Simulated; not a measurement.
**One molecule, several partners**

CH₆Si (SMILES C[SiH3]) beside different partners, each pair relaxed from a docking trial to one local arrangement, named by its closest contact against the van der Waals radii; a more strongly bound one may exist. Pairs that react, share a proton or have a doubtful reference are left out. Counterpoise interaction energies from the frozen fragments; negative means bound. Gas-phase electronic energies, without zero-point energy, by CCSD(T) at an estimated basis limit (MP2 extrapolated from triple and quadruple zeta, plus CCSD(T) − MP2 in triple zeta); the program, def2-TZVPPD and QZVPPD, frozen cores, on PBE0-D4/def2-TZVP (TZVPD for anions) structures. Extrapolation: Hartree–Fock as exp(−7.88 √X), correlation as X^−2.97.

```csv
partner,"closest contact, atom of CH₆Si first (Å)",Hartree–Fock limit (kcal/mol),interaction energy (kcal/mol)
H₂O,Si···O 3.37,-0.08,-2.08
Br⁻,Si···Br 3.53,-3.61,-8.51
CO,Si···O 3.72,0.24,-0.77
N₂,Si···N 3.63,0.41,-0.56
H₂,Si···H 3.42,0.29,-0.43
HF,H···H 1.70,-0.30,?
```

Problem. What is the interaction energy with HF? (To be estimated.)

Solution. By the calculation: -2.43 kcal/mol. It counts from the two fragments frozen as in the pair.

No T1 diagnostic of these runs exceeds 0.019. The filled d shells of Br are correlated in sets not built for that, so values that involve them are less sure.

For scale, one of the runs: CCSD(T)/def2-TZVPPD, 264 basis functions, launched by `dft run in.yaml --threads 4 --pin off --events-out ev --progress --plain --max-ram 9574MiB`. Hardware: 4 CPU threads of an Intel Xeon Platinum 8259CL, shared host. Wall time 66 s; peak host memory 6.4 GiB.
